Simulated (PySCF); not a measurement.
C4H7O2, doublet, geometry from GFN2-xTB.

Here is a job for PySCF.
```python
from pyscf import gto, scf

mol = gto.Mole()
mol.atom = '''
    C     2.038085   -0.023744    0.449771
    C     1.369042    0.212424   -0.832099
    O    -0.001766   -0.274019   -0.869010
    C    -0.761791    0.019575    0.182374
    C    -2.169470   -0.486438   -0.008468
    O    -0.369420    0.615702    1.151313
    H     2.451681    0.785412    1.013863
    H     2.013971   -1.004136    0.884659
    H     1.831356   -0.348166   -1.656513
    H     1.353807    1.277712   -1.082525
    H    -2.177852   -1.319866   -0.703582
    H    -2.774316    0.321527   -0.416013
    H    -2.584359   -0.776855    0.952229
'''
mol.basis = '3-21g'
mol.charge = 0
mol.spin = 1
mol.verbose = 4
mol.build()

mf = scf.UHF(mol)
mf.kernel()
```

Q: Give the dipole moment at the level PySCF with HF/3-21G.

A: 1.56 D

Q: What HOMO energy does HF/3-21G give?

A: -9.55 eV

Q: What is the computed total energy (HF/3-21G)?

A: -303.5308 Eh

Q: Predict the <S^2> from HF/3-21G.

A: 0.763

Q: Estimate the nuclear repulsion energy that HF/3-21G returns for this input.

A: 241.1920 Eh

Q: Predict the Mulliken (on the basis functions themselves) charges in atom order from HF/3-21G.

A: C1 -0.38, C2 -0.16, O3 -0.70, C4 0.87, C5 -0.68, O6 -0.61, H7 0.23, H8 0.21, H9 0.24, H10 0.23, H11 0.25, H12 0.25, H13 0.25

These values belong to the state on which the SCF converged, which isn't shown to be the lowest.
